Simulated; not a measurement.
Isolated molecules relaxed with PBE0-D4/def2-TZVP; ΔE leaves out vibrations. CCSD(T)/CBS adds triple-zeta CCSD(T) − MP2 to the extrapolated MP2 energy (def2 sets, frozen cores). This one scheme is used for every species. Functionals use def2-TZVPP. B3LYP here is the variant with VWN-RPA as its local correlation; programs differ in this. def2 core potentials past Kr. For Te outer-core shells are correlated without core-valence functions, which leaves a few kJ/mol of doubt a bond. Each species was taken in one conformer, which may not be the lowest.

Reaction (substitution at a C–B bond): `CB(F)CCl` + H₂Te → `ClC[TeH]` + `CBF`

**Question.** Is it downhill or uphill in electronic energy at CCSD(T)/CBS, and by how much? (Estimate.)

**Answer.** The program gave: Uphill: ΔE = +11.4 kcal/mol.

**Question.** What do these levels give: PBE-D4, r2SCAN-D4, PBE0-D4, ωB97X-V, r2SCAN, PBE0, B3LYP, HF/def2-TZVPP, MP2/def2-TZVPP, CCSD/def2-TZVPP, SCS-MP2/def2-QZVPP, MP2/CBS(def2)? (Best estimate.)

**Answer.** The program gave: PBE-D4 12.7, r2SCAN-D4 14.1, PBE0-D4 13.6, ωB97X-V 13.3, r2SCAN 13.9, PBE0 13.5, B3LYP 12.7, HF/def2-TZVPP 14.0, MP2/def2-TZVPP 11.4, CCSD/def2-TZVPP 13.6, SCS-MP2/def2-QZVPP 10.3, MP2/CBS(def2) 9.6 kcal/mol.

Largest T1 diagnostic among the species: 0.012.

From PBE to PBE0 (25 % exact exchange), in def2-TZVPP and without D4, ΔE moves by +0.8 kcal/mol. In def2-TZVPP, CCSD(T) changes the Hartree–Fock value by −0.8 kcal/mol (the triples alone add −0.4 kcal/mol) and MP2 changes it by −2.5 kcal/mol.

Wall times of runs on species here (3 to 10 atoms): PBE0-D4/def2-TZVPP single point (4 runs), 0.25 to 2.6 s each on 2 to 4 threads; PBE0-D4/def2-TZVP vibrational analysis (3 runs), 1.5 to 71 s each on 2 threads. They ran on various AMD EPYC and Arm Neoverse processors (where recorded). Some hosts were shared with other jobs. The program was a development build.
